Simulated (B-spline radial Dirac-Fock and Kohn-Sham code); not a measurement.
## Binding energies of Np²⁺

System: Np²⁺, [Rn] 5f5; nuclear rms radius 5.7436 fm (A = 237).

Method: relaxed Dirac-Fock hole states (ΔSCF) with Breit and QED corrections and a finite nucleus. Computed with a B-spline atomic structure program. Electron correlation is not included. Energies are counted from the vacuum level.

All terms are in eV, carry their sign (relaxation lowers the binding energy) and add up to the binding energy; ⟨r⟩ is the mean radius of the orbital in the initial state.

| subshell | −ε (Koopmans) | relaxation | Gaunt | retardation | self-energy | vacuum polarisation | binding energy | ⟨r⟩ (bohr) |
| --- | --- | --- | --- | --- | --- | --- | --- | --- |
| K (1s) | 119550.4 | -106.61 | -551.76 | 53.40 | -356.62 | 90.51 | 118679.4 | 0.013 |
| L1 (2s) | 22618.7 | -64.39 | -67.37 | 5.24 | -58.70 | 14.38 | 22447.9 | 0.056 |
| L2 (2p1/2) | 21792.5 | -70.27 | -113.61 | 10.78 | -5.43 | 1.75 | 21615.7 | 0.045 |
| L3 (2p3/2) | 17748.9 | -64.01 | -71.61 | 17.15 | -5.40 | -0.43 | 17624.6 | 0.055 |
| M1 (3s) | 5822.7 | -37.16 | -13.35 | 1.04 | -13.81 | 3.37 | 5762.8 | 0.145 |
| M2 (3p1/2) | 5447.7 | -38.77 | -22.55 | 1.74 | -1.63 | 0.45 | 5386.9 | 0.136 |
| M3 (3p3/2) | 4503.8 | -35.31 | -13.72 | 3.47 | -1.44 | -0.13 | 4456.7 | 0.154 |
| M4 (3d3/2) | 3914.3 | -39.05 | -10.05 | 0.98 | 0.87 | -0.15 | 3866.9 | 0.133 |
| M5 (3d5/2) | 3725.3 | -37.92 | -7.04 | 1.07 | 0.39 | -0.14 | 3681.7 | 0.139 |
| N1 (4s) | 1546.5 | -17.95 | -3.06 | 0.24 | -3.69 | 0.91 | 1522.9 | 0.314 |
| N2 (4p1/2) | 1375.7 | -18.12 | -5.27 | 0.39 | -0.37 | 0.11 | 1352.5 | 0.313 |
| N3 (4p3/2) | 1125.2 | -16.28 | -2.88 | 0.83 | -0.32 | -0.04 | 1106.5 | 0.348 |
| N4 (4d3/2) | 852.6 | -16.58 | -1.64 | 0.13 | 0.26 | -0.05 | 834.8 | 0.345 |
| N5 (4d5/2) | 806.4 | -16.04 | -0.92 | 0.16 | 0.14 | -0.04 | 789.7 | 0.355 |
| N6 (4f5/2) | 447.0 | -16.89 | 0.09 | -0.10 | 0.23 | -0.03 | ? | 0.344 |
| N7 (4f7/2) | 435.0 | -16.60 | 0.42 | -0.09 | 0.18 | -0.03 | 418.9 | 0.349 |
| O1 (5s) | 367.1 | -7.77 | -0.66 | 0.04 | -0.91 | 0.22 | 358.1 | 0.658 |
| O2 (5p1/2) | 298.0 | -7.43 | -1.11 | 0.07 | -0.06 | 0.02 | 289.5 | 0.684 |
| O3 (5p3/2) | 238.3 | -6.44 | -0.54 | 0.18 | -0.05 | -0.01 | 231.5 | 0.760 |
| O4 (5d3/2) | 133.8 | -5.53 | -0.18 | 0.01 | 0.07 | -0.01 | 128.2 | 0.852 |
| O5 (5d5/2) | 124.7 | -5.22 | -0.04 | 0.01 | 0.04 | -0.01 | 119.5 | 0.880 |
| O6,7 (5f) | 19.40 | -2.22 | 0.10 | -0.02 | 0.03 | 0.00 | 17.28 | 1.452 |
| P1 (6s) | 69.91 | -1.67 | -0.12 | 0.01 | -0.18 | 0.05 | 67.98 | 1.480 |
| P2 (6p1/2) | 47.95 | -1.38 | -0.18 | 0.01 | -0.01 | 0.00 | 46.39 | 1.638 |
| P3 (6p3/2) | 37.75 | -0.94 | -0.08 | 0.03 | 0.00 | 0.00 | 36.75 | 1.871 |

Task: Which binding energy belongs in the row of N6 (4f5/2)?

Result: 430.3 eV, the sum of the terms in that row (to rounding).

For the deepest level, K (1s), the Breit terms make up -0.420 % of the binding energy, QED -0.224 % and orbital relaxation -0.090 %.

Going to the tabulated ground configuration of the next ion removes an electron from O6,7 (5f), computed at 17.28 eV. NIST lists 19.7 ± 0.4 eV as the ionisation energy of this species (semi-empirical), +2.42 eV from the computed value. Where a p, d or f shell is open in either ion the computed value averages over both j values and all terms, while the table refers to the lowest levels; that difference holds spin-orbit splitting (largest in heavy or highly charged ions), term energies where several electrons share open shells, and correlation, and it can reach 10 % or more.
